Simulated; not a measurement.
Task: The mean radii <r> (bohr) of the occupied orbitals of an atom or ion are listed with their occupations. All-electron calculation, non-relativistic Kohn-Sham, exchange-only r2SCAN, spin-unpolarised, spherical densities, point nucleus; meta-GGA in the generalised Kohn-Sham scheme. Program: a radial shooting solver on a logarithmic mesh with Libxc functionals.

| orbital | occ. | <r> |
|---|---|---|
| 1s | 2 | 0.01719 |
| 2s | 2 | 0.07207 |
| 2p | 6 | 0.06083 |
| 3s | 2 | 0.1800 |
| 3p | 6 | 0.1710 |
| 3d | 10 | 0.1486 |
| 4s | 2 | 0.3872 |
| 4p | 6 | 0.3880 |
| 4d | 10 | 0.3872 |
| 4f | 14 | 0.3807 |
| 5s | 2 | 0.8215 |
| 5p | 6 | 0.8627 |
| 5d | 10 | 0.9822 |
| 6s | 1 | 1.879 |
| 6p | 6 | 2.114 |
| 7s | 2 | 5.261 |
| 6d | 1 | 3.328 |

Name the element and its charge.

Result: Z = 88, radium, charge 0: Ra in [Xe] 4f14 5d10 6s1 6p6 7s2 6d1. The 1s radius gives Z: for a bare nucleus <r> = 1.5/Z, 0.01705 bohr for Z = 88, and screening makes it slightly larger (0.01719 here). The occupations add up to 88, and the charge is Z minus that.

The run behind this took 0.12 s of wall time on one thread of Intel Xeon Platinum 8559C. The host was shared with other jobs.
